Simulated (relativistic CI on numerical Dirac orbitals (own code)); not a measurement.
## What each ingredient does to the levels of Ra²²⁺

Base calculation: Dirac-Coulomb-Breit CI, separate exchange-only KLI orbitals for each configuration, a model potential for QED, unscaled Slater integrals.

Configuration list (outside the closed core [Kr] 4d10): 4f¹⁴5s²5p⁴, 4f¹⁴5s5p⁵, 4f¹⁴5s²5p³5d, 4f¹⁴5p⁶, 4f¹⁴5s5p⁴5d, 4f¹⁴5s²5p³5f, 4f¹³5s²5p⁵, 4f¹⁴5s5p⁴5f, 4f¹⁴5s²5p³5g, 4f¹⁴5p⁵5d, 4f¹⁴5s²5p³6s. Double excitations out of closed p, d and f shells are left out; levels of such configurations are missing from the list, as are those of other unlisted configurations, and high levels can miss mixing partners.

The lowest level and the first level of each name with at least 55 % of one term (blank where a level has no safe partner in the second run):

```tsv
Level	Base (cm⁻¹)	Shift (cm⁻¹)
4f¹⁴5s²5p⁴ ³P2	0	0
4f¹⁴5s²5p⁴ ¹S0	46278	-67
4f¹⁴5s²5p⁴ ³P1	379540	+4169
4f¹⁴5s²5p⁴ ¹D2	400937	+4214
4f¹⁴5s²5p³5d ³P°0	733107	+1587
4f¹⁴5s²5p⁴ ³P0	799832	+8276
4f¹⁴5s²5p³5d ³G°5	1184482	+7294
4f¹⁴5s5p⁵ ³P°0	1292968	+6160
4f¹³5s²5p⁵ ³F4	1428414	-5665
4f¹³5s²5p⁵ ³G5	1438733	-5607
4f¹³5s²5p⁵ ¹D2	1455987	-5905
4f¹³5s²5p⁵ ³D1	1516504	-3562
4f¹⁴5s5p⁴5d ⁵F5	1605054	+4098
```

At this charge energies of transitions that change n are usually good to better than 1 %, and those within a shell (Δn = 0) to a few per cent.

**Question.** One thing was changed in a second run, which moved the levels as shown. Which?
A. QED terms removed
B. Breit term removed
C. valence Slater integrals scaled by 0.9
D. configuration mixing switched off

**Answer.** B. Breit term removed. The Breit term mainly narrows fine-structure intervals, so removing it widens them.

LS names give the leading component of a level, which can be under half, so a name can repeat, a term be missing and a line seem to break the LS rules.

Run times: of two timed runs behind this, the shorter needed 0.8 s of wall time and the longer 1.1 s, on one thread of Arm Neoverse V1. The hosts were shared with other jobs, which can slow a run.
